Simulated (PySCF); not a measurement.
**Substituent effects on chemical shifts**

Parent skeleton `[CH2:1]1[CH2:2][NH:3][SiH2:4][NH:5]1`; one hydrogen on atom 4 is replaced by X. Hydrogens on one atom are averaged.

- coordinates at the PBE0-D3(BJ)/def2-SVP level
- shielding tensors at PBE0/pcSseg-1 (GIAO)
- program: PySCF
- fast rotation and ring inversion assumed for equivalent nuclei, no solvent model, single conformer, no relativistic terms

Chemical shifts δ = σref − σ; 13C (184.41 ppm), 29Si (351.99 ppm), 1H (31.27 ppm) vs TMS; 15N (265.67 ppm) against NH3, all at this level.

Parent (X = H): C1/C2 46.9, N3/N5 18.7, Si4 -23.8, H(C1)/H(C2) 3.13, H(Si4) 5.22 ppm. Effects are Δδ = δ(X) − δ(H), positive for deshielding.

Known members:
| X | C1/C2 | N3/N5 | Si4 | H(C1)/H(C2) | H(Si4) |
| --- | --- | --- | --- | --- | --- |
| cPent | +0.1 | +10.4 | +25.8 | +0.01 | -0.39 |
| OSiMe3 | -1.4 | +25.1 | -11.0 | +0.01 | -0.33 |
| BCl2 | +0.1 | +6.5 | -1.8 | +0.14 | -0.11 |

Four more derivatives gave (Δδ, ppm):
```
compound  C1/C2  N3/N5    Si4  H(C1)/H(C2)  H(Si4)
       1   -0.7  +25.2   -8.2        +0.05   -0.40
       2   -0.2   +6.9  +12.6        -0.03   -0.35
       3   -0.7  +17.7   -0.8        -0.02   -0.42
       4   +0.2   +7.2  -13.4        +0.18   -0.76
```

**Question.** Their substituents are CH2NH2, CHO, NMe2, OSiH3. Which is which?

**Answer.** 1: X = OSiH3 ([SiH3]O[SiH]1NCCN1); 2: X = CH2NH2 (NC[SiH]1NCCN1); 3: X = NMe2 (CN(C)[SiH]1NCCN1); 4: X = CHO (O=C[SiH]1NCCN1).

Experimental scales use liquid or dissolved standards, which lie at an offset from isolated NH3 (liquid NH3: subtract about 20 ppm).

Cost: 8 timed runs behind this (PBE0/pcSseg-1 NMR shielding; inputs of 13 to 26 atoms) took 10 s to 2 min of wall time each (median 66 s), on one thread of various Arm Neoverse and Intel Xeon processors (where recorded). Some hosts were shared with other jobs, which can slow a run.
